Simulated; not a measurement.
Reaction (silylene formation by 1,1-elimination): `BC[SiH](C)F` → `BC` + `C[Si]F`

Calculated with an electronic-structure code (gas phase, PBE0-D4/def2-TZVP geometries, no zero-point term in ΔE). CCSD(T)/CBS is the MP2 limit (def2-TZVPP, def2-QZVPP) plus CCSD(T) − MP2 in def2-TZVPP, frozen cores. This one scheme is used for every species. Functionals use def2-TZVPP. B3LYP here is the variant with VWN-RPA as its local correlation; programs differ in this. Each species was taken in one conformer, which may not be the lowest.

Task: Is it downhill or uphill in electronic energy at CCSD(T)/CBS, and by how much? (Estimate.)

Result: The calculation gave: Uphill: ΔE = +219.1 kJ/mol.

Task: What do these levels give: PBE-D4, PBE0-D4, B3LYP-D4, ωB97X-V, ωB97M-V, PBE, PBE0, HF/def2-TZVPP, MP2/def2-TZVPP, SCS-MP2/def2-TZVPP, CCSD(T)/def2-TZVPP, MP2/def2-QZVPP? (Estimate.)

Result: Computed: PBE-D4 212.8, PBE0-D4 227.2, B3LYP-D4 208.5, ωB97X-V 225.5, ωB97M-V 211.3, PBE 202.5, PBE0 218.1, HF/def2-TZVPP 203.7, MP2/def2-TZVPP 232.6, SCS-MP2/def2-TZVPP 220.7, CCSD(T)/def2-TZVPP 215.6, MP2/def2-QZVPP 234.4 kJ/mol.

Largest T1 diagnostic among the species: 0.014.

From PBE to PBE0 (25 % exact exchange), in def2-TZVPP and without D4, ΔE moves by +15.6 kJ/mol. The D4 term adds +16.3 kJ/mol with B3LYP and +9.1 kJ/mol with PBE0; it sums over pairs of atoms, weighted by their polarisabilities, and B3LYP, whose exchange is more repulsive, gets the larger term. In def2-TZVPP, CCSD(T) changes the Hartree–Fock value by +11.9 kJ/mol (the triples alone add +2.8 kJ/mol) and MP2 changes it by +28.9 kJ/mol.

Wall times of runs on species here (6 to 13 atoms): PBE0-D4/def2-TZVPP single point (3 runs), 1.2 to 4.2 s each on 2 to 4 threads; CCSD(T)/def2-QZVPP single point (2 runs), 6.5 s to 2 min each on 2 to 4 threads, plus one NVIDIA H100 GPU for one of the runs. They ran on Arm Neoverse N1 or Arm Neoverse V1 (where recorded). Some hosts and some GPUs were shared with other jobs. The program was a development build.
